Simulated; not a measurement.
Reactions of C₂H₃NSe (`NC#C[SeH]`).

Calculated with an electronic-structure code (gas phase, PBE0-D4/def2-TZVP geometries, no zero-point term in ΔE). CBS: MP2 limit from def2 TZ/QZ plus the TZ coupled-cluster correction, frozen cores. This one scheme is used for every species, atoms too. DFT in def2-TZVPP. Open shells (•) are unrestricted, without spin–orbit coupling. Spin–orbit coupling would lower the free atoms: a little for C; clearly for Se. For Ge, Se outer-core shells are correlated without core-valence functions, so the limit isn't a true one: a few kJ/mol of doubt a bond, and 10 to 20 or more in all where bonds break to atoms. Scalar relativity is left out up to krypton. Each species was taken in one conformer, which may not be the lowest.

```
                                                  reaction  ωB97X-V (kcal/mol)  HF/CBS(def2) (kcal/mol)  CCSD(T)/CBS(def2) (kcal/mol)
                               `NC#C[SeH]` → `[SeH]C1=NC1`                -0.1                      7.2                           2.0
           `NC#C[SeH]` + `N=COCN` → `N=COC[SeH]` + `NC#CN`                 4.4                      5.1                           4.7
             `NC#C[SeH]` + `B1CO1` → `[SeH]C1BO1` + `C#CN`                 1.2                      2.3                          -0.3
`NC#C[SeH]` + `C[BH][GeH3]` → `C[B]([GeH3])[SeH]` + `C#CN`               -30.0                    -27.8                         -33.4
         `NC#C[SeH]` + `CC(O)F` → `CC(O)(F)[SeH]` + `C#CN`                 2.7                      5.8                           1.3
                      `NC#C[SeH]` → 2 C• + 3 H• + N• + Se•               617.5                    399.2                         615.0
                                 `NC#C[SeH]` → `CN=C=[Se]`               -35.7                    -36.2                         -36.0
         `NC#C[SeH]` + dimethylamine → `CNC[SeH]` + `C#CN`                 2.6                      2.6                           1.0
```

Largest T1 diagnostic: 0.016, for `B1CO1`.

Wall times of runs on species here (6 to 11 atoms): PBE0-D4/def2-TZVPP single point (15 runs), 0.6 to 10 s each on 2 to 4 threads; wB97X-V/def2-TZVPP single point (15 runs), 1.6 to 18 s each on 2 to 4 threads; PBE0-D4/def2-TZVP relaxation (15 runs), 4.1 to 72 s each on 2 to 4 threads; CCSD(T)/def2-TZVPP single point (15 runs), 3.3 s to 5.5 min each on 2 to 4 threads; PBE0-D4/def2-TZVP vibrational analysis (10 runs), 15 s to 3.9 min each on 2 threads. They ran on various AMD EPYC, Arm Neoverse and Intel Xeon processors (where recorded). Some hosts were shared, so the times are rough. The program was a development build.
